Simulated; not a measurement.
Input:

Input:
```yaml
crystal:
  periodic: [false, false, false]
  atoms:
    - {symbol: In, position_ang: [-0.00000000, -0.00000000, -0.03605115]}
    - {symbol: H, position_ang: [0.00000000, 0.00000000, 1.76650620]}
basis:
  gaussian:
    orbitals: def2-TZVPD
hamiltonian:
  xc: {name: PBE-QIDH}
magnetization: {spin_polarized: true, initial_magnetization: 2}
correlation: {electrons: outside_noble_gas}
```

Q: Predict the final energy.

A: -190.34997 Eh (PBE-QIDH/def2-TZVPD) for the triplet of InH, an excited state; the ground state is a closed-shell singlet. The basis has 65 functions, with the def2 effective core potential on In, and 9 orbitals (In 4s, 4p, 4d) are frozen in the second-order step.
